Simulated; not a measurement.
Consider the ligand exchange at a Y–C bond: `[CH3][Y]([F])[Cl]` + NH₃ → `[NH2][Y]([F])[Cl]` + CH₄.

Computed with an electronic-structure code on PBE0-D4/def2-TZVP structures; ΔE is electronic, products minus reactants. CCSD(T)/CBS is the MP2 limit (def2-TZVPP, def2-QZVPP) plus CCSD(T) − MP2 in def2-TZVPP, frozen cores. This one scheme is used for every species. DFT in def2-TZVPP. Elements past krypton have def2 core potentials. For Y outer-core shells are correlated without core-valence functions, which leaves a few kJ/mol of doubt a bond. One conformer a species, not always the lowest.

`[CH3][Y]([F])[Cl]`:

Z-matrix (Å, degrees):
```
C
Y 1 2.331
H 1 1.099 2 110.7
H 1 1.097 2 114.3 3 120.0
H 1 1.099 2 112.6 3 -117.7
F 2 1.982 1 114.3 3 -97.7
Cl 2 2.469 1 116.1 3 57.4
```

NH₃:

Cartesian coordinates in Å:
```
N 0.279 0.023 0.029
H 0.021 -0.838 -0.436
H -0.193 0.031 0.924
H -0.107 0.783 -0.517
```

`[NH2][Y]([F])[Cl]`:

Cartesian coordinates in Å:
```
N 0.461 0.989 -0.501
Y -0.446 -0.738 0.322
F -2.276 -1.148 -0.347
Cl 0.813 -2.067 1.998
H 1.383 1.348 -0.281
H 0.065 1.617 -1.190
```

CH₄:

```xyz
5

C     0.000    0.000    0.000
H    -0.161   -0.532    0.937
H    -0.931    0.030   -0.565
H     0.763   -0.515   -0.584
H     0.329    1.017    0.211
```

```json
{"level": "B2PLYP", "ΔE (kJ/mol)": "-138.2"}
{"level": "RPA@PBE/def2-TZVPP", "ΔE (kJ/mol)": "-132.2"}
```

Q: What does CCSD(T)/CBS give? (Best estimate.)

A: Computed: -131.1 kJ/mol. The listed levels differ from it by -7.1, -1.1 kJ/mol.

Largest T1 diagnostic among the species: 0.013.

Leaving LDA and LC-ωPBE aside and taking each functional with its dispersion term where it has one, the values, not all of them listed here, spread over 7.9 kJ/mol, from BLYP-D4 to HSE06-D4. At CCSD(T), def2-SVP lies −20.9 kJ/mol from the extrapolated value and def2-TZVPP −1.8 kJ/mol.

CCSD(T)/CBS has its own doubt, a few kJ/mol and more with outer-core shells, so smaller differences from it don't rank the levels.

Wall times of runs on species here (4 to 7 atoms): BLYP-D4/def2-TZVPP single point (4 runs), 0.25 to 3.7 s each on 2 threads; LC-wPBE/def2-TZVPP single point (2 runs), 0.75 to 3.7 s each on 2 threads; CCSD(T)/def2-SVP single point (4 runs), 0.2 to 8 s each on 2 threads; HSE06-D4/def2-TZVPP single point, 3.7 s on 2 threads; MP2/def2-QZVPP single point (2 runs), 12 to 13 s each on 2 to 4 threads; PBE0-D4/def2-TZVP vibrational analysis (4 runs), 1.7 to 95 s each on 2 threads. The processor was AMD EPYC 7R13 (where recorded). Some hosts were shared, and the program was a development build.
